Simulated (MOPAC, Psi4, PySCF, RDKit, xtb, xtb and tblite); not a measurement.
Two geometries of SMILES s1c(-c2ccco2)ccc1, relaxed at GFN2-xTB with one dihedral held; other torsions can differ between them too.

Structure A

```
16

C     -2.8606    -0.1714     0.8714
C     -2.8315     0.6095    -0.2424
O     -1.5775     0.7426    -0.6984
C     -0.7714     0.0481     0.1368
C      0.6467    -0.0402    -0.1350
C      1.4062    -1.1716    -0.2173
C      2.7797    -0.9025    -0.3922
C      3.0518     0.4270    -0.4138
S      1.6393     1.3847    -0.2208
C     -1.5203    -0.5480     1.1166
H     -3.7216    -0.4463     1.4452
H     -3.6067     1.1089    -0.7888
H      0.9875    -2.1609    -0.1763
H      3.5283    -1.6670    -0.4979
H      4.0005     0.9114    -0.5328
H     -1.1521    -1.1586     1.9152
```

Structure B

```
16

C      2.8687    -0.0768     0.9243
C      2.8592     0.5239    -0.2973
O      1.6104     0.6026    -0.7798
C      0.7903     0.0351     0.1339
C     -0.6300     0.0149    -0.0957
C     -1.6283     0.1078     0.8348
C     -2.9141    -0.0345     0.2765
C     -2.8812    -0.2556    -1.0630
S     -1.2777    -0.2974    -1.6779
C      1.5222    -0.3896     1.2145
H      3.7223    -0.2721     1.5403
H      3.6453     0.9253    -0.9054
H     -1.4420     0.2954     1.8766
H     -3.8226     0.0273     0.8484
H     -3.7039    -0.3965    -1.7354
H      1.1433    -0.8790     2.0878
```

Q: Which is lower in energy at the level B3LYP-D3(BJ)/def2-SVP // GFN2-xTB (Psi4 1.11), and by how much?

A: B is lower, by 6.50 kJ/mol (dihedral O3–C4–C5–S9: 60° in A, 40° in B).

E(B) − E(A) in kJ/mol at the other levels, on the same two geometries: GFN2-xTB (xtb and tblite) -7.06; MMFF94 // GFN2-xTB (RDKit) -6.39; B3LYP/def2-SVP // GFN2-xTB (Psi4) -6.20; PBE/def2-SVP // GFN2-xTB (Psi4) -6.84; PBE-D3(BJ)/def2-SVP // GFN2-xTB (Psi4) -6.99; UFF // GFN2-xTB (RDKit) -11.53; AM1, restricted, heats of formation // GFN2-xTB (MOPAC) -2.43; PM6, restricted, heats of formation // GFN2-xTB (MOPAC) -3.25; GFN1-xTB // GFN2-xTB (xtb) -7.80; restricted B3LYP/6-31G*, spherical d, density fitting // GFN2-xTB (PySCF) -5.90; restricted LDA (SVWN5)/6-31G*, spherical d, density fitting // GFN2-xTB (PySCF) -7.46; restricted M06-2X/6-31G*, spherical d, density fitting // GFN2-xTB (PySCF) -5.34; restricted B3LYP/6-311+G**, spherical d, density fitting // GFN2-xTB (PySCF) -4.94.
